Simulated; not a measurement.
Reaction (formal exchange of groups at the Si–B bond): `[SiH3]BO[SiH3]` + `CCF` → `FCC[SiH3]` + `BO[SiH3]`

Isolated molecules relaxed with PBE0-D4/def2-TZVP; ΔE leaves out vibrations. CCSD(T)/CBS adds triple-zeta CCSD(T) − MP2 to the extrapolated MP2 energy (def2 sets, frozen cores). DFT in def2-TZVPP. Each species was taken in one conformer, which may not be the lowest.

`[SiH3]BO[SiH3]`:

Cartesian coordinates in Å:
```
Si -1.767 -1.476 0.097
B -0.095 -0.383 0.462
O 0.326 0.543 -0.422
Si 1.626 1.579 -0.419
H -2.430 -1.140 -1.192
H -2.750 -1.273 1.201
H -1.423 -2.928 0.086
H 0.544 -0.550 1.476
H 2.443 1.282 -1.618
H 2.424 1.383 0.818
H 1.102 2.963 -0.488
```

`CCF`:

Z-matrix (Å, degrees):
```
C
C 1 1.504
H 1 1.092 2 110.8
H 1 1.093 2 109.9 3 119.7
H 1 1.091 2 110.8 3 -120.6
F 2 1.386 1 110.1 3 60.3
H 2 1.094 1 111.6 3 179.4
H 2 1.094 1 111.6 3 -58.8
```

`FCC[SiH3]`:

```xyz
11

F    -1.300   -0.742   -1.354
C    -0.060   -0.121   -1.411
C     0.181    0.679   -0.154
Si   -0.017   -0.312    1.438
H     0.693   -0.907   -1.532
H    -0.057    0.509   -2.306
H     1.203    1.073   -0.184
H    -0.488    1.545   -0.123
H    -1.435   -0.653    1.706
H     0.779   -1.567    1.345
H     0.500    0.496    2.575
```

`BO[SiH3]`:

Z-matrix (Å, degrees):
```
Si
O 1 1.658
H 1 1.482 2 107.9
H 1 1.482 2 107.9 3 -118.9
H 1 1.485 2 110.1 3 120.6
B 2 1.347 1 132.3 3 -120.7
H 6 1.199 2 118.0 1 180.0
H 6 1.204 2 120.0 1 0.0
```

```json
{"species": "`[SiH3]BO[SiH3]`", "r2SCAN0-D4 energy (Eh)": "-683.24853"}
{"species": "`CCF`", "r2SCAN0-D4 energy (Eh)": "-179.02372"}
{"species": "`FCC[SiH3]`", "r2SCAN0-D4 energy (Eh)": "-469.69264"}
{"species": "`BO[SiH3]`", "r2SCAN0-D4 energy (Eh)": "-392.58332"}
```

Question: Work out ΔE.

Answer: ΔE = (-469.69264) + (-392.58332) − (-683.24853) − (-179.02372) = -0.00371 Eh = -9.7 kJ/mol. CCSD(T)/CBS gives -11.9 kJ/mol.

Largest T1 diagnostic among the species: 0.014.

From PBE to PBE0 (25 % exact exchange), in def2-TZVPP and without D4, ΔE moves by −4.1 kJ/mol. Leaving LDA and LC-ωPBE aside and taking each functional with its dispersion term where it has one, the values, not all of them listed here, spread over 14.6 kJ/mol, from ωB97M-V to PBE-D4. LDA lies −3.3 kJ/mol from PBE without D4.

Wall-clock times of runs on species here (8 to 11 atoms): PBE-D4/def2-TZVPP single point (4 runs), 0.95 to 3.9 s each; LC-wPBE/def2-TZVPP single point (3 runs), 0.95 to 3.9 s each; r2SCAN0-D4/def2-TZVPP single point (4 runs), 1.9 to 7.5 s each; wB97M-V/def2-TZVPP single point (4 runs), 3.7 to 18 s each; PBE0-D4/def2-TZVP relaxation (4 runs), 9.5 s to 2 min each; CCSD(T)/def2-TZVPP single point (4 runs), 9.5 s to 9.7 min each. They ran on 2 to 4 threads of Arm Neoverse V1 or Arm Neoverse V2 (where recorded). Some hosts were shared, and the program was a development build.
